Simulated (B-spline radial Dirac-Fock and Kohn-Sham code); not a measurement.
**Diagram lines of Hs⁸¹⁺**

System: Hs⁸¹⁺ in the configuration [Ar] 3d9 (predicted ground configuration).

Input file task.json (cfg lists n, l and occupation; rrms is the nuclear radius in fm):

```json
{"items": [{
  "Z": 108,
  "q": 81,
  "cfg": [[1, 0, 2], [2, 0, 2], [2, 1, 6], [3, 0, 2], [3, 1, 6], [3, 2, 9]],
  "A": 269,
  "rrms": 5.9666,
  "do": ["binding"]
}]}
```

Run with: `python xray_run.py task.json out`

Method: Dirac-Fock ΔSCF + Breit + QED. Computed with a radial finite-basis atomic code. A line energy is the difference of two single-hole energies; the list is a selection of electric-dipole transitions between resolved j subshells. Correlation energy is missing from these numbers.

```
 line  energy (eV)  wavelength (Å)
 K-M3     167044.5        0.074222
 K-M2     164805.7        0.075231
 K-L3     148257.0        0.083628
 K-L2     139472.4        0.088895
L1-M3      28583.9         0.43376
L1-M2      26345.1         0.47062
L2-M1      24887.1         0.49819
L3-M1      16102.5         0.76997
```
